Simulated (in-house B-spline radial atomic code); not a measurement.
# Ionising Cf+ with different functionals

Computed with an all-electron radial atomic-structure program (B-spline basis): four-component Dirac-Coulomb Hamiltonian, Fermi nucleus of rms radius 5.84348 fm, spin-restricted, spherical fractional occupations for the functionals, and exact exchange of hybrids averaged over the configuration. The ionisation energy is the difference of two self-consistent energies, [Rn] 5f10 7s1 → [Rn] 5f10, without Breit or QED terms; ε is the level of the shell that loses the electron (mean over j).

```tsv
method	rung	ΔSCF (eV)	-ε(7s) (eV)
BHandHLYP	global hybrid	12.19	10.72
PBE0	global hybrid	?	?
B3LYP	global hybrid	?	?
HSE06	range-separated hybrid	12.15	9.62
```

(1) What does PBE0 give?

(2) What does B3LYP give?

(3) Among the functionals, which spreads more, the ΔSCF values or the orbital energies?

(4) How do they compare with the NIST value?

Results:

(1) ΔSCF 12.13 eV, and -ε(7s) = 9.98 eV.

(2) ΔSCF 12.46 eV, and -ε(7s) = 10.07 eV.

(3) The orbital energies: ΔSCF values span about 0.32 eV and the orbital energies 1.10 eV.

(4) NIST lists 12.0 eV ± 0.4 (semi-empirical, ground level to ground level). Errors run from +0.13 to +0.46 eV; all lie within about twice that uncertainty, so the table can't rank the methods.

Time and hardware: 4 timed runs behind this took 2.5 to 7.8 s of wall time each, on one thread (processor not recorded).
